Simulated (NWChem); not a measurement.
System: C₂H₆BF₃O; SMILES of its parts O(C)C.FB(F)F

Here is an NWChem input.

```
start job
memory heap 200 mb stack 900 mb global 1100 mb
geometry units angstroms noautosym nocenter noautoz
  B      0.000033    -0.847267     0.000000
  F      1.357114    -0.878537     0.000000
  F     -0.586693    -1.254362     1.147945
  F     -0.586693    -1.254362    -1.147945
  C      0.019073     1.499310     1.198140
  O     -0.331979     0.815204     0.000000
  C      0.019073     1.499310    -1.198140
  H      1.110741     1.632219     1.257004
  H     -0.330058     0.874838     2.026729
  H     -0.489202     2.473952     1.214321
  H     -0.489202     2.473952    -1.214321
  H      1.110741     1.632219    -1.257004
  H     -0.330058     0.874838    -2.026729
end
basis spherical
  B library def2-svp
  F library def2-svp
  C library def2-svp
  O library def2-svp
  H library def2-svp
end
dft
  xc b3lyp
  iterations 150
  mulliken
end
task dft energy
esp
  recalculate
  probe 0.07
  range 0.3
  factor 1.0
  spacing 0.02
end
task esp
```

NWChem printed, in part:

```
             Northwest Computational Chemistry Package (NWChem) 7.3.0
             --------------------------------------------------------

                             Geometry "geometry" -> ""
                             -------------------------

 Output coordinates in angstroms (scale by  1.889725989 to convert to a.u.)

  No.       Tag          Charge          X              Y              Z
 ---- ---------------- ---------- -------------- -------------- --------------
    1 B                    5.0000     0.00003300    -0.84726700     0.00000000
    2 F                    9.0000     1.35711400    -0.87853700     0.00000000
    3 F                    9.0000    -0.58669300    -1.25436200     1.14794500
    4 F                    9.0000    -0.58669300    -1.25436200    -1.14794500
    5 C                    6.0000     0.01907300     1.49931000     1.19814000
    6 O                    8.0000    -0.33197900     0.81520400     0.00000000
    7 C                    6.0000     0.01907300     1.49931000    -1.19814000
    8 H                    1.0000     1.11074100     1.63221900     1.25700400
    9 H                    1.0000    -0.33005800     0.87483800     2.02672900
   10 H                    1.0000    -0.48920200     2.47395200     1.21432100
   11 H                    1.0000    -0.48920200     2.47395200    -1.21432100
   12 H                    1.0000     1.11074100     1.63221900    -1.25700400
   13 H                    1.0000    -0.33005800     0.87483800    -2.02672900

 Effective nuclear repulsion energy (a.u.)     350.1013683188

                                 NWChem DFT Module
                                 -----------------

 Summary of "ao basis" -> "ao basis" (spherical)
 ------------------------------------------------------------------------------
       Tag                 Description            Shells   Functions and Types
 ---------------- ------------------------------  ------  ---------------------
 B                          def2-svp                 6       14   3s2p1d
 F                          def2-svp                 6       14   3s2p1d
 C                          def2-svp                 6       14   3s2p1d
 O                          def2-svp                 6       14   3s2p1d
 H                          def2-svp                 3        5   2s1p

            General Information
            -------------------
          SCF calculation type: DFT
          Wavefunction type:  closed shell.
          No. of atoms     :    13
          No. of electrons :    58
           Alpha electrons :    29
            Beta electrons :    29
          Charge           :     0
          Spin multiplicity:     1
          Use of symmetry is: off; symmetry adaption is: off
          Maximum number of iterations: 150
          AO basis - number of functions:   128
                     number of shells:    60
          Convergence on energy requested:  1.00D-06
          Convergence on density requested:  1.00D-05
          Convergence on gradient requested:  5.00D-04

              XC Information
              --------------
                         B3LYP Method XC Potential
                     Hartree-Fock (Exact) Exchange  0.200
                        Slater Exchange Functional  0.800 local
                    Becke 1988 Exchange Functional  0.720 non-local
              Lee-Yang-Parr Correlation Functional  0.810
                  VWN I RPA Correlation Functional  0.190 local

[...]

                     NWChem Electrostatic Potential Fit Module
                     -----------------------------------------

 Atom parameters

 Number of atoms is                                   13
 Number of basis functions is                        128

 Grid parameters

 Maximum number of grid points is                  44463
 Number of grid points is                          44462
 Grid range                                     0.300000 nm
 Grid spacing                                   0.020000 nm
 Probe radius                                   0.070000 nm
 Atom radius factor                             1.000000

 Atomic radii

    1    0.100000
    5    0.158000
    6    0.147000
    8    0.136000
    9    0.128000
 FASTESP  F
  using M.O. file = ./job.movecs

    Atom              Coordinates                           Charge

                                                  ESP

    1 B     0.000003   -0.084727    0.000000    0.849269
    2 F     0.135711   -0.087854    0.000000   -0.377172
    3 F    -0.058669   -0.125436    0.114795   -0.381364
    4 F    -0.058669   -0.125436   -0.114795   -0.382609
    5 C     0.001907    0.149931    0.119814    0.044604
    6 O    -0.033198    0.081520    0.000000   -0.177859
    7 C     0.001907    0.149931   -0.119814    0.043887
    8 H     0.111074    0.163222    0.125700    0.059806
    9 H    -0.033006    0.087484    0.202673    0.080809
   10 H    -0.048920    0.247395    0.121432    0.049721
   11 H    -0.048920    0.247395   -0.121432    0.049023
   12 H     0.111074    0.163222   -0.125700    0.059813
   13 H    -0.033006    0.087484   -0.202673    0.082071
                                            ------------
                                               -0.000000

 Dipole moment                                  2.154579

 Quadrupole moment Qxx                        -10.499898
                   Qyy                         11.218910
                   Qzz                         -0.719012

 RMS deviation kJ/mol                           0.051843

 RRMS %                                        16.059984
```

Level: B3LYP/def2-SVP. Geometry: optimised at PBE0/def2-SVP. B3LYP is NWChem's, with the RPA form of VWN correlation.
